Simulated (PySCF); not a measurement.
Isomers of C8H15P, one GFN2-xTB conformer each. Single-point energies are computed at PBE0/pcSseg-1 (PySCF, gas phase, no added dispersion term), electronic only.

```
                SMILES  GFN2-xTB relative energy (kJ/mol)
    C=CP(C)(C)(C=C)C=C                              384.0
      CC(C)C1=CP1C(C)C                              127.6
     C=P1(C(C)C)CC=CC1                              137.2
    CC(C)(C)/C=P/C1CC1                               71.1
       C=CCP(CC)C(=C)C                              118.3
        CC/C=P/C1CCCC1                                0.0
C=CC[P@@](=C)(C)C(=C)C                              259.9
       CC=C=PCC(C)(C)C                              103.3
        CC#CP(C)CC(C)C                               91.0
         C=CCP(C=C)CCC                              128.1
```

Conformers: `[CH3:1][CH:2]([CH3:3])[C:4]1=[CH:5][P:6]1[CH:7]([CH3:8])[CH3:9]` with C1–C2–C4–C5 -146°, C5–P6–C7–C8 -85°; `[CH2:1]=[P:2]1([CH:3]([CH3:4])[CH3:5])[CH2:6][CH:7]=[CH:8][CH2:9]1` with C1–P2–C3–C4 42°, C1–P2–C6–C7 154°, P2–C6–C7–C8 -14°, C7–C8–C9–P2 14°, C1–P2–C9–C8 -137°; `[CH3:1][C:2]([CH3:3])([CH3:4])/[CH:5]=[P:6]/[CH:7]1[CH2:8][CH2:9]1` with C5–P6–C7–C8 -144°; `[CH2:1]=[CH:2][CH2:3][P:4]([CH2:5][CH3:6])[C:7](=[CH2:8])[CH3:9]` with C1–C2–C3–P4 113°, C2–C3–P4–C5 -78°, C3–P4–C5–C6 -174°, C3–P4–C7–C8 -151°; `[CH3:1][CH2:2]/[CH:3]=[P:4]/[CH:5]1[CH2:6][CH2:7][CH2:8][CH2:9]1` with C1–C2–C3–P4 -113°, C3–P4–C5–C6 162°, P4–C5–C6–C7 162°, C5–C6–C7–C8 -26°, C6–C7–C8–C9 1°, C7–C8–C9–C5 24°; `[CH2:1]=[CH:2][CH2:3][P@@:4](=[CH2:5])([CH3:6])[C:7](=[CH2:8])[CH3:9]` with C1–C2–C3–P4 103°, C2–C3–P4–C5 161°, C3–P4–C7–C8 89°; `[CH3:1][CH:2]=[C:3]=[P:4][CH2:5][C:6]([CH3:7])([CH3:8])[CH3:9]` with C3–P4–C5–C6 108°; `[CH3:1][C:2]#[C:3][P:4]([CH3:5])[CH2:6][CH:7]([CH3:8])[CH3:9]` with C3–P4–C6–C7 78°, P4–C6–C7–C8 -170°; `[CH2:1]=[CH:2][CH2:3][P:4]([CH:5]=[CH2:6])[CH2:7][CH2:8][CH3:9]` with C1–C2–C3–P4 -108°, C2–C3–P4–C5 -51°, C3–P4–C5–C6 -78°, C3–P4–C7–C8 180°, P4–C7–C8–C9 178°.

Q: What does PBE0/pcSseg-1 give for the same structures?

A: 
```
                SMILES  PBE0/pcSseg-1 E (Eh)  PBE0/pcSseg-1 (kJ/mol)  GFN2-xTB (kJ/mol)  point group
        CC/C=P/C1CCCC1            -654.63975                     0.0                0.0           C1
       C=CCP(CC)C(=C)C            -654.61612                    62.0              118.3           C1
    CC(C)(C)/C=P/C1CC1            -654.61271                    71.0               71.1      near Cs
        CC#CP(C)CC(C)C            -654.61148                    74.2               91.0           C1
         C=CCP(C=C)CCC            -654.61051                    76.8              128.1           C1
       CC=C=PCC(C)(C)C            -654.60889                    81.0              103.3           C1
      CC(C)C1=CP1C(C)C            -654.60289                    96.8              127.6           C1
     C=P1(C(C)C)CC=CC1            -654.59448                   118.8              137.2           C1
C=CC[P@@](=C)(C)C(=C)C            -654.56016                   209.0              259.9           C1
    C=CP(C)(C)(C=C)C=C            -654.50319                   358.5              384.0           C1
```

Both levels put the same isomer lowest; measured from each level's own lowest isomer, the values differ by up to 56.3 kJ/mol (C=CCP(CC)C(=C)C: 118.3 against 62.0). As drawn, the highest has a C=C bond outside aromatic rings, which the lowest lacks. Neighbours about 10 kJ/mol apart or less (C=CCP(CC)C(=C)C and CC(C)(C)/C=P/C1CC1; CC(C)(C)/C=P/C1CC1 and CC#CP(C)CC(C)C; CC#CP(C)CC(C)C and C=CCP(C=C)CCC; C=CCP(C=C)CCC and CC=C=PCC(C)(C)C) can change places with a better method, another conformer or zero-point energy.

Q: Which frontier levels, dipoles and rotational constants go with these structures?

A: 
```tsv
SMILES	HOMO (eV, PBE0/pcSseg-1)	LUMO (eV)	dipole (D)	A, B, C (MHz)
CC/C=P/C1CCCC1	-6.83	-1.23	1.32	3517, 603.4, 544.6
C=CCP(CC)C(=C)C	-6.56	-0.07	1.38	1856, 914.6, 743.2
CC(C)(C)/C=P/C1CC1	-6.69	-1.08	1.14	3292, 611.1, 607.9
CC#CP(C)CC(C)C	-6.38	0.43	1.62	1556, 805.1, 622.1
C=CCP(C=C)CCC	-6.37	-0.30	0.95	1459, 956.4, 693.9
CC=C=PCC(C)(C)C	-6.79	-1.11	1.62	2638, 650.0, 606.1
CC(C)C1=CP1C(C)C	-6.22	-0.04	1.90	2197, 838.6, 727.4
C=P1(C(C)C)CC=CC1	-5.10	0.16	3.03	1883, 1292, 1038
C=CC[P@@](=C)(C)C(=C)C	-5.15	-0.37	3.22	1632, 1139, 961.1
C=CP(C)(C)(C=C)C=C	-5.87	-0.48	0.20	1418, 1236, 1190
```

Time and hardware: 10 timed runs behind this (PBE0/pcSseg-1 NMR shielding; inputs of 24 atoms) took 50 s to 2.7 min of wall time each (median 57 s), on one thread of various Arm Neoverse and Intel Xeon processors (where recorded). Some hosts were shared with other jobs.
